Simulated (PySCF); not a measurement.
Fill in the blanks.

Cu(AsMe3)(SiH3), C3H12AsCuSi (singlet state).
Cartesian coordinates in Å at the PBE0-D3(BJ)/def2-SVP level; atoms count from 1:
```
atom  x, y, z in Å
Cu1    0.018    0.004   -1.741
As2   -0.010   -0.006    0.608
C3     1.324   -1.105    1.498
C4     0.261    1.700    1.499
C5    -1.639   -0.625    1.468
H6     1.211   -1.048    2.591
H7     2.327   -0.759    1.214
H8     1.211   -2.148    1.171
H9     1.229    2.118    1.190
H10   -0.530    2.399    1.195
H11    0.246    1.579    2.592
H12   -2.474    0.023    1.168
H13   -1.858   -1.649    1.137
H14   -1.534   -0.606    2.563
Si15   0.038    0.028   -4.040
H16    1.344    0.455   -4.668
H17   -0.973    0.957   -4.669
H18   -0.249   -1.300   -4.699
```

| property | level | value |
| --- | --- | --- |
| rotational constants A, B, C | PBE0-D3(BJ)/def2-SVP | ? |
| dipole moment | CAM-B3LYP/def2-SVPD | 8.84 D |
| HOMO energy | CAM-B3LYP/def2-SVPD | -7.00 eV |
| LUMO energy | CAM-B3LYP/def2-SVPD | ? |
| lowest singlet excitation | TDDFT CAM-B3LYP/def2-SVPD | ? |
| strongest line among the 15 lowest singlet transitions | TDDFT CAM-B3LYP/def2-SVPD | S13 at 5.82 eV (213 nm, f = 0.292) |
| lowest triplet excitation (Tamm–Dancoff) | TDA CAM-B3LYP/def2-SVPD | ? |
| static isotropic polarisability | CAM-B3LYP/def2-SVPD | 131.1 au |
| electronic spatial extent ⟨r²⟩ about the centre of nuclear charge | CAM-B3LYP/def2-SVPD | ? |
| 13C chemical shifts (computed TMS as zero) by class | GIAO B3LYP/pcSseg-1 (pcSseg-2 on Cu) | 13.2 (C3/C4/C5) ppm |
| 1H chemical shifts (computed TMS as zero) by class | GIAO B3LYP/pcSseg-1 (pcSseg-2 on Cu) | ? |
| core binding energies | ΔSCF SCAN, pcX-2 on the ionised atom (unc-x2c-TZVPall on a metal), pcseg-1 elsewhere, spin-free X2C, 2p3/2 from a spin–orbit splitting computed afterwards within the 2p shell | Si2p3/2 104.5 (Si15), C1s 290.9 (C3/C4/C5), Cu2p3/2 937.3 (Cu1), Si1s 1844.3 (Si15) eV |

Electronic properties: PySCF, gas phase, density fitting. Geometry: PBE0-D3(BJ)/def2-SVP; no solvent or vibrations. Metal 2p energies of this one-determinant scheme are less reliable than its 1s energies. The calculation (core ionisation apart) is non-relativistic and has no spin–orbit coupling, an omission that weighs most on arsenic. Atoms bound to As lack the heavy atom's spin–orbit term in their shielding, so their NMR values are less reliable. NMR classes are plain means over equivalent atoms (diastereotopic ones count apart unless rotation or inversion swaps them), as if these changed places fast; in this geometry the members of some classes differ.

(1) The lowest triplet excitation (Tamm–Dancoff)?

(2) What is the lowest singlet excitation?

(3) What are the 1H chemical shifts (computed TMS as zero) by class?

(4) Give the electronic spatial extent ⟨r²⟩ about the centre of nuclear charge.

(5) What is the LUMO energy?

(6) What are the rotational constants A, B, C?

## Answers

(1) 3.76 eV.

(2) 4.38 eV (283 nm, f = 0.074 summed over 2 states within 0.01 eV).

(3) 2.66 (H16/H17/H18), 1.01 (H6/H7/H8/H9/H10/H11/H12/H13/H14) ppm.

(4) 2069 bohr².

(5) 0.16 eV.

(6) 3.192, 0.589, 0.589 GHz.

With B = h/(8π²I), that is 505.379 GHz u Å² over I, the principal moments of inertia are 158.3, 858.5 and 858.7 u Å² (most abundant isotopes). In wavenumbers S1 is 35300 cm⁻¹ (1 eV = 8065.54 cm⁻¹). The polarisability is 19.42 Å³ as a volume (1 au = 0.148185 Å³), or 1.24 au for each of the 106 electrons. No computed singlet falls in the visible range (750 to 380 nm, 1.65 to 3.26 eV); S1 lies 1.12 eV above its blue end. The largest Löwdin shares of the HOMO are 0.44 on Si15 and 0.30 on Cu1. The vertical singlet–triplet gap S1 − T1 is 0.62 eV (TDDFT singlet less Tamm–Dancoff triplet).

Time and hardware: 4 timed runs behind this (inputs of 18 atoms) took 2.3 to 6.5 min of wall time each, on one thread of Intel Xeon at 2.5 GHz. Of these: B3LYP/pcSseg-1 Cu:pcSseg-2 NMR shielding, 2.3 min; TDDFT CAM-B3LYP/def2-SVPD, 5.1 min; PBE0-D3(BJ)/def2-SVP geometry optimisation, 6.5 min. The times give a sense of scale, and aren't a controlled comparison. The hosts were shared with other jobs, which can slow a run.
